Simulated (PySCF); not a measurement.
C2H4, charge +1, doublet, at a GFN2-xTB geometry (a state made from the parent by changing its charge; the spin is typed, not shown lowest).

The PySCF input:
```python
from pyscf import gto, scf, dft

mol = gto.M(
    atom='''
C    -0.013632   -0.006417    0.653353
C     0.013632    0.006417   -0.653353
H     0.209687    0.853950    1.296494
H    -0.263229   -0.879152    1.269606
H    -0.209794    0.879219   -1.279475
H     0.263336   -0.854018   -1.286625
''',
    basis='sto-3g',
    charge=1,
    spin=1,
    verbose=4,
    max_memory=1800,
)

mf = dft.UKS(mol)
mf.xc = 'pbe'
mf = mf.density_fit(auxbasis='def2-universal-jkfit')
mf.kernel()
```

Problem. What does this run give for the Mulliken (on the basis functions themselves) charges in atom order, nuclear repulsion energy, total energy?

Solution. 
```yaml
Mulliken (on the basis functions themselves) charges in atom order: C1 0.02, C2 0.02, H3 0.24, H4 0.24, H5 0.24, H6 0.24
nuclear_repulsion_energy: 33.4354 Eh
total_energy: -77.1523 Eh
```

These values belong to the state on which the SCF converged, which isn't shown to be the lowest.
